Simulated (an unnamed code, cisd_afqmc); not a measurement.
System: SrF, charge 0, doublet. SrF (SMILES [Sr][F], doublet).
B3LYP-D3(BJ)/def2-TZVP minimum from the unnamed code:
```xyz
2

Sr     0.0000     0.0000    -0.4018
F      0.0000     0.0000     1.6964
```
Charge 0, spin multiplicity 2.

Total energies in def2-SVP, 9 correlated electrons, 5 frozen orbitals. UHF or UKS for unpaired electrons; spin-orbit terms are left out. Correlated methods leave the cores frozen (noble-gas shells, and filled d and f shells in the p block). Past Kr the def2 sets carry scalar-relativistic core potentials. AFQMC/CISD: phaseless, guided by CISD from CCSD amplitudes; bars are statistical, one sigma. Outlying blocks are dropped, and bars are widened where a walk drifts. Over all cases where full CI ran beside it in this data, AFQMC minus full CI had a median of +0.1 mEh and passed +0.4 mEh in a tenth of the cases. The spin of FSr ([F][Sr], doublet) was assumed, and the state is the lowest solution found for it.

| method | program | energy (Eh) | minus CCSDTQ (mEh) |
|---|---|---|---|
| HF | unnamed code | -129.76896 | 210.36 |
| MP2 | unnamed code | -129.97604 | 3.28 |
| CCSD | unnamed code | -129.97575 | 3.57 |
| CCSD(T) | unnamed code | -129.97870 | 0.62 |
| CCSDT(Q) | unnamed code | -129.97939 | -0.07 |
| CCSDTQ | unnamed code | -129.97932 | 0.00 |
| AFQMC/CISD | cisd_afqmc | -129.9792 ± 0.0002 | 0.1 ± 0.2 |

Rough core times of the unnamed code's runs on a shared machine: CCSD(T) under 20 s, CCSDT(Q) under 20 s, CCSDTQ 8 min.
